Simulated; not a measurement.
Results of a calculation; reference values are marked as such.
Ionisation ladder of palladium, from Pd19+ to Pd31+. Each ion is in the ground configuration listed by NIST, and IE = E(next ion) - E(this ion). Code: a radial shooting solver on a logarithmic mesh with Libxc functionals. Model: scalar-relativistic Kohn-Sham, PBE, spin-unpolarised, spherical densities, finite nucleus; Fermi nuclear charge, rms radius 4.5318 fm.

| species | configuration | E (hartree) | IE, Delta-SCF (eV) | -e(HOMO) (eV) | HOMO | <r> HOMO (bohr) | IE, NIST (eV) | kind | error (eV) |
|---|---|---|---|---|---|---|---|---|---|
| Pd19+ | [Ar] 3d9 | -4887.68011 | 876.04 | 844.61 | 3d | 0.341 | 869 | theory | +7.0 |
| Pd20+ | [Ar] 3d8 | -4855.48610 | 940.42 | 908.20 | 3d | 0.336 | 933 | theory | +7.4 |
| Pd21+ | [Ar] 3d7 | -4820.92636 | 1006.4 | 973.38 | 3d | 0.331 | 1000 | theory | +6.4 |
| Pd22+ | [Ar] 3d6 | -4783.94256 | 1073.9 | 1040.1 | 3d | 0.326 | 1065 | theory | +8.9 |
| Pd23+ | [Ar] 3d5 | -4744.47729 | 1143.0 | 1108.5 | 3d | 0.321 | 1145 | theory | -2.0 |
| Pd24+ | [Ar] 3d4 | -4702.47410 | 1213.5 | 1178.3 | 3d | 0.316 | 1218 | theory | -4.5 |
| Pd25+ | [Ar] 3d3 | -4657.87758 | 1285.6 | 1249.6 | 3d | 0.312 | 1290 | theory | -4.4 |
| Pd26+ | [Ar] 3d2 | -4610.63342 | 1359.1 | 1322.4 | 3d | 0.307 | 1366 | theory | -6.9 |
| Pd27+ | [Ar] 3d1 | -4560.68854 | 1434.0 | 1396.6 | 3d | 0.303 | 1438 | theory | -4.0 |
| Pd28+ | [Ar] | -4507.99132 | 1659.5 | 1625.9 | 3p | 0.335 | 1644 | semi-emp. | +15.5 |
| Pd29+ | [Ne] 3s2 3p5 | -4447.00641 | 1728.1 | 1694.2 | 3p | 0.332 | 1706 | semi-emp. | +21.9 |
| Pd30+ | [Ne] 3s2 3p4 | -4383.49831 | 1797.4 | 1763.2 | 3p | 0.329 | 1781 | semi-emp. | +16.1 |
| Pd31+ | [Ne] 3s2 3p3 | -4317.44421 | 1867.2 | 1832.7 | 3p | 0.327 | 1869 | semi-emp. | -1.8 |

Reference values: NIST Atomic Spectra Database (exp. = measured, semi-emp. = semi-empirical, theory = theoretical value adopted there). Errors are taken from the NIST values before rounding. The ionisation energy per charge of the ion left behind rises most, in proportion, at Pd28+ ([Ar]), from 51.213 to 57.224 eV. Against the entries that are not theoretical the mean signed error is +0.8 % and the largest +1.3 %. Spin polarisation and multiplet splitting are left out, so open shells lie too high by an amount that depends on their filling.

Beside tabulated values, note that spin-unpolarised runs miss the spin-polarisation part of the exchange energy of open shells.

Run times: 14 timed runs behind this took 0.04 to 3.1 s of wall time each (median 0.05 s), on one thread (processor not recorded).
